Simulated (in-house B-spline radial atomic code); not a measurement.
Configurations of Sg7+, with energies counted from [Rn] (5f5/2)6 (5f7/2)7. Computed with a B-spline radial code for spherical atoms: Dirac-Hartree-Fock, average of each configuration as written, Fermi nucleus of rms radius 5.96664 fm. Energies include first-order Breit, QED and recoil terms.

Occupations are held fixed; configurations that lie above the ionisation limit could autoionise.

```csv
configuration,E - E(ref) (eV),highest orbital,its <r> (bohr)
[Rn] (5f5/2)5 (5f7/2)7 7s1,52.792,7s1/2,2.151
[Rn] (5f5/2)5 (5f7/2)7 8s1,86.091,8s1/2,3.655
[Rn] (5f5/2)4 (5f7/2)8 (7f7/2)1,102.25,7f7/2,4.319
[Xe] 4f14 5d10 (5f5/2)6 (5f7/2)7 6s2 (6p1/2)1 (6p3/2)4 (7d3/2)1,108.85,7d3/2,3.176
[Xe] 4f14 (5d3/2)4 (5d5/2)5 5f14 6s2 6p6,170.54,6p3/2,1.335
[Xe] 4f14 (5d3/2)3 (5d5/2)6 (5f5/2)6 (5f7/2)7 6s2 6p6 (9p1/2)1,293.53,9p1/2,5.886
[Xe] (4f5/2)5 (4f7/2)8 5d10 (5f5/2)6 (5f7/2)7 6s2 6p6 (9d5/2)1,870.95,9d5/2,7.288
```

Task: Order these further configurations by energy, lowest first.
A. [Xe] (4f5/2)5 (4f7/2)8 5d10 (5f5/2)6 (5f7/2)7 6s2 6p6 (10d5/2)1
B. [Xe] 4f14 (5d3/2)4 (5d5/2)5 (5f5/2)5 (5f7/2)8 6s2 6p6 (10p1/2)1
C. [Rn] (5f5/2)5 (5f7/2)8
D. [Rn] (5f5/2)5 (5f7/2)7 (7g9/2)1
E. [Rn] (5f5/2)4 (5f7/2)8 (9g9/2)1

Result: C (3.6269 eV), D (112.89 eV), E (123.55 eV), B (283.79 eV), A (876.45 eV).

Task: How far above the reference does [Xe] 4f14 (5d3/2)4 (5d5/2)5 (5f5/2)5 (5f7/2)8 6s2 6p6 (6d3/2)1 lie?

Result: 213.92 eV; its least bound orbital is 6d3/2 with <r> = 1.596 bohr.

Task: How far above the reference does [Rn] (5f5/2)4 (5f7/2)8 (7p3/2)1 lie?

Result: 73.431 eV; its least bound orbital is 7p3/2 with <r> = 2.649 bohr.

Time and hardware: 15 timed runs behind this took 1.2 to 1.7 s of wall time each (median 1.4 s), on one thread (processor not recorded).
